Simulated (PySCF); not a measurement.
In(H)2(F)(HOMe) (CH6FInO), SMILES CO.[F][InH2] (of its parts, which are bonded in the computed structure), neutral, multiplicity 1.

Geometry: r2SCAN-D4/def2-SVP. The def2 effective core potentials stand for the cores of In; spin–orbit coupling is left out.

All values below come from TDDFT-B3LYP/def2-SVPD run with PySCF 2.14.0.

Vertical excitations. The molecule is in vacuum.

```
state  energy (eV)  λ (nm)      f                                                                main pairs
-----  -----------  ------  -----  ------------------------------------------------------------------------
S1            6.18     201  0.002                                                            HOMO→LUMO 99 %
S2            6.84     181  0.014                                                          HOMO−1→LUMO 97 %
S3            7.20     172  0.009                                        HOMO→LUMO+2 73 %, HOMO→LUMO+1 19 %
S4            7.51     165  0.121                                                          HOMO−2→LUMO 85 %
S5            7.54     164  0.081                  HOMO−1→LUMO+1 50 %, HOMO→LUMO+1 11 %, HOMO−1→LUMO+2 10 %
S6            7.56     164  0.218  HOMO→LUMO+3 28 %, HOMO→LUMO+1 21 %, HOMO−1→LUMO+1 20 %, HOMO→LUMO+2 17 %
S7            7.64     162  0.010                                        HOMO−4→LUMO 64 %, HOMO−3→LUMO 21 %
S8            7.76     160  0.003                    HOMO−3→LUMO 55 %, HOMO−4→LUMO 22 %, HOMO−1→LUMO+1 13 %
S9            7.84     158  0.001                                                        HOMO−1→LUMO+2 77 %
S10           7.98     155  0.157                    HOMO→LUMO+3 47 %, HOMO→LUMO+1 30 %, HOMO−4→LUMO+1 12 %
T1            5.73     216      0                                          HOMO→LUMO 70 %, HOMO→LUMO+1 26 %
T2            5.96     208      0                                          HOMO→LUMO+1 63 %, HOMO→LUMO 28 %
T3            6.60     188      0                                                          HOMO−1→LUMO 88 %
T4            6.89     180      0                                                          HOMO→LUMO+2 83 %
```
Triplets are in the Tamm–Dancoff approximation, which puts them higher than full response would, so one can lie above its singlet here.
